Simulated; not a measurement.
U LXXXI, configuration [Ne] 3s2. All-electron calculation, scalar-relativistic Kohn-Sham, PBEsol, spin-unpolarised, spherical densities, point nucleus. Program: a radial shooting solver on a logarithmic mesh with Libxc functionals.

Unscreened Slater integrals over Kohn-Sham orbitals (eV). Empty in this configuration: 3p.

F0(3s,3s): 178.13
F0(3s,2p): 232.03
G1(3s,2p): 25.145
F0(3s,2s): 229.37
G0(3s,2s): 20.509
F0(3s,1s): 273.32
G0(3s,1s): 15.806
F0(3s,3p): 177.46
G1(3s,3p): 115.08
F0(2p,2p): 471.94
F2(2p,2p): 221.93
F0(2p,2s): 449.15
G1(2p,2s): 261.48
F0(2p,1s): 646.82
G1(2p,1s): 121.71
F0(2p,3p): 234.55
F2(2p,3p): 61.670
G0(2p,3p): 25.052
G2(2p,3p): 27.822
F0(2s,2s): 435.87
F0(2s,1s): 624.48
G0(2s,1s): 67.811
F0(2s,3p): 229.96
G1(2s,3p): 19.976
F0(1s,1s): 1918.8
F0(1s,3p): 275.44
G1(1s,3p): 31.661
F0(3p,3p): 177.26
F2(3p,3p): 87.934

Timing: the run behind this took 0.07 s of wall time on one thread (processor not recorded).
